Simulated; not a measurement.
Values are calculated unless marked as measured or tabulated.
All-electron atom: Bk63+ in [Ar] 3d10 4s2 4p4 (the NIST ground configuration).

Level of theory: scalar-relativistic Kohn-Sham, r2SCAN, spin-polarised, spherical densities, finite nucleus; open shells are filled with parallel spins first (spin-orbit coupling, left out, can overturn this in heavy ions); meta-GGA in the generalised Kohn-Sham scheme; Fermi nuclear charge, rms radius 5.82 fm (estimated from 0.836 A^(1/3) + 0.57 fm) (a radial shooting solver on a logarithmic mesh with Libxc functionals).

Energy parts (hartree):
| part | energy |
|---|---|
| total | -28658.2937 |
| kinetic | 35110.6397 |
| electron-nucleus | -68055.8140 |
| Hartree | 4650.5017 |
| exchange-correlation | -363.6212 |

Orbitals (lengths in bohr, moments of r in powers of bohr; r(max) is where P^2 peaks):
orbital  occ.  eigenvalue (hartree)    r(max)
1s up       1             -5001.416  0.007358
1s down     1             -5001.228  0.007358
2s up       1             -1070.328   0.04439
2s down     1             -1070.281   0.04439
2p up       3             -898.3684   0.03852
2p down     3             -898.2558   0.03853
3s up       1             -374.3179    0.1251
3s down     1             -374.2179    0.1252
3p up       3             -326.4207    0.1288
3p down     3             -326.3005    0.1288
3d up       5             -289.6397    0.1052
3d down     5             -289.5127    0.1052
4s up       1             -181.3958    0.2644
4s down     1             -180.7518    0.2643
4p up       3             -163.5390    0.2790
4p down     1             -162.9009    0.2789

The highest occupied level is 4p down at -4432.8 eV. Summed over all electrons, <r^2> = 0.9032 bohr^2, which gives a Langevin (diamagnetic) susceptibility term of -0.715 x 10^-6 cm^3/mol. Spin moment in Bohr magnetons: 2. For comparison, the ionisation energy in NIST's Atomic Spectra Database is 4365 eV (theoretical). In exact Kohn-Sham theory the highest level is minus the ionisation energy, but local and semilocal functionals leave it too shallow, through self-interaction and a potential that decays too fast; potentials with the right tail come closer. The spin density at the nucleus is -45.1 e/bohr^3 (1s -220.9, 2s 115.2, 3s 158.5, 4s -97.8). The electron density at the nucleus is 1.055e+07 e/bohr^3 (large components only). The density falls to 0.001 e/bohr^3 at r = 0.73 bohr.

Run time: the run behind this took 0.2 s (wall time) on one thread (processor not recorded).
